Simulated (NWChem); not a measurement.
System: InAsH4F2; SMILES of its parts [AsH3].[F][InH][F]

NWChem printed, in part:

```
             Northwest Computational Chemistry Package (NWChem) 7.3.0
             --------------------------------------------------------

 C1  symmetry detected

                             Geometry "geometry" -> ""
                             -------------------------

 Output coordinates in angstroms (scale by  1.889725989 to convert to a.u.)

  No.       Tag          Charge          X              Y              Z
 ---- ---------------- ---------- -------------- -------------- --------------
    1 In                  49.0000    -0.06830968    -1.00937778     0.27439174
    2 H                    1.0000    -0.28509354    -1.63562430     1.84058448
    3 F                    9.0000     1.48481097    -1.39485415    -0.86463354
    4 F                    9.0000    -1.56034478    -0.44228831    -0.90522317
    5 As                  33.0000     0.12614713     1.81990190     0.03605738
    6 H                    1.0000    -1.15347092     2.55649841     0.34147519
    7 H                    1.0000     0.20977167     2.14687757    -1.43088707
    8 H                    1.0000     1.09291618     2.86927906     0.54244923

 Effective nuclear repulsion energy (a.u.)     733.1543677721

 Summary of "ao basis" -> "ao basis" (spherical)
 ------------------------------------------------------------------------------
       Tag                 Description            Shells   Functions and Types
 ---------------- ------------------------------  ------  ---------------------
 In                         def2-svp                10       26   4s4p2d
 H                          def2-svp                 3        5   2s1p
 F                          def2-svp                 6       14   3s2p1d
 As                         def2-svp                12       32   5s4p3d

            General Information
            -------------------
          SCF calculation type: DFT
          Wavefunction type:  closed shell.
          No. of atoms     :     8
          No. of electrons :    76
           Alpha electrons :    38
            Beta electrons :    38
          Charge           :     0
          Spin multiplicity:     1
          Use of symmetry is: off; symmetry adaption is: off
          Maximum number of iterations: 150
          AO basis - number of functions:   106
                     number of shells:    46
          Convergence on energy requested:  1.00D-06
          Convergence on density requested:  1.00D-05
          Convergence on gradient requested:  5.00D-04

              XC Information
              --------------
          PerdewBurkeErnzerhof Exchange Functional  1.000
            Perdew 1991 LDA Correlation Functional  1.000 local
           PerdewBurkeErnz. Correlation Functional  1.000 non-local

             Grid Information
             ----------------
          Grid used for XC integration:  medium
          Radial quadrature: Mura-Knowles
          Angular quadrature: Lebedev.
          Tag              B.-S. Rad. Rad. Pts. Rad. Cut. Ang. Pts.
          ---              ---------- --------- --------- ---------
          In                  1.55      123          11.0       590
          H                   0.35       45          13.0       434
          F                   0.50       49          12.0       434
          As                  1.15      112          11.0       590
          Grid pruning is: on
          Number of quadrature shells:   513
          Spatial weights used:  Erf1

      Superposition of Atomic Density Guess
      -------------------------------------

 Sum of atomic energies:       -2652.49206743

      Non-variational initial energy
      ------------------------------

 Total energy =   -2623.849931
 1-e energy   =   -4539.144383
 2-e energy   =    1509.485115
 HOMO         =      -0.323494
 LUMO         =      -0.026330

     ---------------------------------------------
      Total Density - Mulliken Population Analysis
     ---------------------------------------------

    Atom       Charge   Shell Charges
 -----------   ------   -------------------------------------------------------
    1 In  21    19.70   2.59 -0.60  0.68  0.33  3.23  2.76  0.49  0.13  9.72  0.35
    2 H    1     1.05   0.59  0.45  0.01
    3 F    9     9.79   1.99  1.16  0.81  3.59  2.24  0.00
    4 F    9     9.79   1.99  1.16  0.81  3.59  2.24  0.00
    5 As  33    32.85   2.00  2.00  2.00  1.20  0.41  6.00  5.98  1.48  1.74  8.17  1.78  0.10
    6 H    1     0.94   0.63  0.30  0.01
    7 H    1     0.95   0.63  0.30  0.01
    8 H    1     0.94   0.62  0.30  0.01

[...]

                         DFT ENERGY GRADIENTS

    atom               coordinates                        gradient
                 x          y          z           x          y          z
   1 In     -0.129087  -1.907447   0.518525    0.000345   0.001820  -0.007216
   2 H      -0.538749  -3.090882   3.478200    0.000401   0.001124  -0.003130
   3 F       2.805886  -2.635892  -1.633920   -0.006883   0.001767   0.005210
   4 F      -2.948624  -0.835804  -1.710624    0.006302  -0.002554   0.005183
   5 As      0.238384   3.439116   0.068139   -0.000882   0.007681  -0.002855
   6 H      -2.179744   4.831081   0.645295    0.004086  -0.003194  -0.000617
   7 H       0.396411   4.057010  -2.703984   -0.000165  -0.001774   0.004777
   8 H       2.065312   5.422151   1.025080   -0.003204  -0.004870  -0.001351
```

Level: PBE/def2-SVP with def2 effective core potentials on In. The geometry was optimised at PBE0/def2-SVP. No frequency run checked for a minimum. def2 effective core potentials on In; no spin-orbit coupling.

Question: Write an input that gives this output.

Answer: Several could match; the one computed here: the input that was run:
```
start job
memory heap 200 mb stack 900 mb global 1100 mb
geometry units angstroms noautoz
  In    -0.007877    -1.036439     0.233143
  H     -0.256206    -1.622952     1.809999
  F      1.605917    -1.380490    -0.832433
  F     -1.477524    -0.581144    -1.020689
  As     0.059572     1.790072    -0.092013
  H     -1.265093     2.471869     0.139703
  H      0.185460     2.074383    -1.564817
  H      0.953916     2.901326     0.415462
end
basis spherical
  In library def2-svp
  H library def2-svp
  F library def2-svp
  As library def2-svp
end
ecp
  In library def2-ecp
end
dft
  xc xpbe96 cpbe96
  iterations 150
  mulliken
end
task dft gradient
```
